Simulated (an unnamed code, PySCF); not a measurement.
Energy difference 2 R1 → P1, each structure at its B3LYP-D3(BJ)/def2-TZVP stationary point, reached from a drawn start (curvature not checked).
P1, H6N2 (SMILES N.N) (charge 0, multiplicity 1):
| atom | x (Å) | y (Å) | z (Å) |
|---|---|---|---|
| N | -0.1371 | 0.0694 | -1.4602 |
| H | -0.3856 | -0.7227 | -2.0416 |
| H | -0.5445 | 0.8967 | -1.8809 |
| H | 0.8709 | 0.1730 | -1.4977 |
| H | -0.0394 | -0.0566 | 0.7718 |
| N | 0.3230 | -0.0492 | 1.7242 |
| H | 0.1168 | -0.9519 | 2.1371 |
| H | -0.2039 | 0.6413 | 2.2473 |
R1, NH3 (SMILES N) (charge 0, multiplicity 1, Z-matrix in Å and degrees):
```
N
H 1 1.0136
H 1 1.0136 2 107.33
H 1 1.0136 2 107.33 3 -115.10
```

P less R. No zero-point or thermal terms. One arrangement of each flexible species, with no search for the lowest. No counterpoise correction.

Cores are frozen in the correlated methods. CBS: X⁻³ extrapolation of the correlation energy, Hartree–Fock from the larger set.

Programs: unnamed code; PySCF for the D3/D4 terms. All values are computed, each at the level named.

The comparison value is -3.11 kcal/mol (CCSD(T)/CBS(aug-cc-pVTZ, aug-cc-pVQZ)). It is a level with limits of its own, not the exact answer.

Q: Order these levels by how close they come to the comparison value for the reaction energy, closest first: revPBE-D3(BJ)/def2-TZVPPD, PBE-D4/def2-TZVPPD, BHLYP/def2-TZVPPD, HF/aug-cc-pVTZ. Give each level's value less the comparison value.

A: revPBE-D3(BJ)/def2-TZVPPD (0.07 kcal/mol), BHLYP/def2-TZVPPD (0.42 kcal/mol), PBE-D4/def2-TZVPPD (-0.64 kcal/mol), HF/aug-cc-pVTZ (1.74 kcal/mol)
